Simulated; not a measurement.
Values are calculated unless marked as measured or tabulated.
Question: Species: Pu23+. Configuration: [Xe] 4f14 5d3. Code: a radial shooting solver on a logarithmic mesh with Libxc functionals. Model: non-relativistic Kohn-Sham, LDA (Slater exchange, Perdew-Wang correlation), spin-unpolarised, spherical densities, point nucleus; relativity is left out, which matters for an element this heavy. Some entries of the table are withheld. Estimate them.

orbital  occ.  eigenvalue (eV)  <1/r> (bohr^-1)  <r> (bohr)
1s          2              (1)            93.40     0.01609
2s          2        -18838.68            22.17         (2)
2p          6        -18262.23            22.22     0.05671
3s          2        -5181.011            8.750      0.1672
3p          6        -4897.157            8.719         (3)
3d         10        -4365.833            8.674      0.1371
4s          2        -1707.659            3.997      0.3540
4p          6        -1575.424            3.926      0.3526
4d         10        -1328.410            3.785      0.3471
4f         14        -985.6753            3.568         (4)
5s          2        -743.1796            1.994      0.6872
5p          6        -687.5520            1.929      0.7043
5d          3        -587.2751              (5)      0.7414

Answer: 
(1) 1s eigenvalue (eV): -105537.0
(2) 2s <r> (bohr): 0.06728
(3) 3p <r> (bohr): 0.1584
(4) 4f <r> (bohr): 0.3299
(5) 5d <1/r> (bohr^-1): 1.796

The run behind this needed 0.11 s of wall time on one thread (processor not recorded).
